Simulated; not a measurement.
Charge is removed step by step from the 3s down level of neutral polonium, starting from [Ne] 3s(up 1, down 1) 3p6 3d10 4s2 4p6 4d10 4f14 5s2 5p6 5d10 6s2 6p4. All-electron calculation, scalar-relativistic Kohn-Sham, r2SCAN, spin-polarised, spherical densities, finite nucleus; open shells are filled with parallel spins first (spin-orbit coupling, left out, can overturn this in heavy ions); meta-GGA in the generalised Kohn-Sham scheme; Fermi nuclear charge, rms radius 5.5628 fm. Program: a radial shooting solver on a logarithmic mesh with Libxc functionals.

| removed (e) | E - E(0) (eV) | eigenvalue (eV) | E minus straight line (eV) |
|---|---|---|---|
| 0 | 0.000 | -4108.1 | 0.000 |
| 0.1 | 410.45 | -4114.7 | -3.010 |
| 0.2 | 821.58 | -4121.4 | -5.353 |
| 0.3 | 1233.4 | -4128.0 | -7.030 |
| 0.4 | 1645.8 | -4134.7 | -8.039 |
| 0.5 | 2058.9 | -4141.4 | -8.379 |
| 0.6 | 2472.7 | -4148.1 | -8.047 |
| 0.7 | 2887.2 | -4154.8 | -7.045 |
| 0.8 | 3302.3 | -4161.5 | -5.370 |
| 0.9 | 3718.2 | -4168.2 | -3.022 |
| 1 | 4134.6 | -4174.9 | 0.000 |

Removing the whole electron costs 4134.6 eV by Delta-SCF, against 4108.1 eV from minus the eigenvalue at the starting occupation. Slater's transition state (half an electron removed) gives 4141.4 eV. Integrating minus the eigenvalue over the occupation (Janak's theorem) gives 4141.4 eV. In this scalar-relativistic scheme the density is built from large components alone, so the theorem holds only approximately. The mean slope of the eigenvalue, de/dn, is 66.8 eV per electron.

Time and hardware: 11 timed runs behind this took 0.25 to 0.34 s of wall time each (median 0.29 s), on one thread of Intel Xeon Platinum 8488C. The hosts were shared, so the times are rough.
